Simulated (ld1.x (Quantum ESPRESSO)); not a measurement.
## Gd (Z = 64): PAW pseudisation with LDA (PZ), scalar-relativistic reference atom.

```json
{
  "Element": "Gd",
  "Generator": "ld1.x (Quantum ESPRESSO) 7.5",
  "Type": "PAW",
  "Functional": "LDA (PZ)",
  "Relativity": "scalar-relativistic",
  "Frozen core": "[Kr] 4d10 5s2",
  "Valence charge": "16",
  "Reference configuration": "4f7 5p6 5d1 6s1.75 6p0 (charge +0.25)",
  "Partial waves": "6s (bound): rcut 3.10, rcutus 3.35 bohr; 6s channel at 0.5 Ry: rcut 3.10, rcutus 3.35 bohr; 5p (bound): rcut 2.05, rcutus 2.40 bohr; 6p (bound, empty): rcut 2.05, rcutus 2.40 bohr; 5d (bound): rcut 2.50, rcutus 2.90 bohr; 5d channel at 3.5 Ry: rcut 2.50, rcutus 2.90 bohr; 4f (bound): rcut 0.95, rcutus 1.15 bohr; 4f channel at 2.9 Ry: rcut 0.95, rcutus 1.15 bohr",
  "Local potential": "all-electron potential smoothed inside 2.60 bohr (lloc = -1)",
  "Core correction": "Bessel-smoothed model core, default radius (core density twice the valence density)",
  "Augmentation charge": "BESSEL, radius 0.90 bohr"
}
```

Q: Is a potential produced?

A: No. ld1.x (Quantum ESPRESSO) 7.5 stopped with "run_pseudo: Errors in PS-KS equation": the pseudo-atom solver did not find the valence states with the expected number of nodes, which is the usual sign of a ghost state. Before that it printed "Warning: n=1, l=0 expected 0 nodes, found 1".

Run time: the calculation behind this lasted 1.3 s of wall time on one thread (processor not recorded).
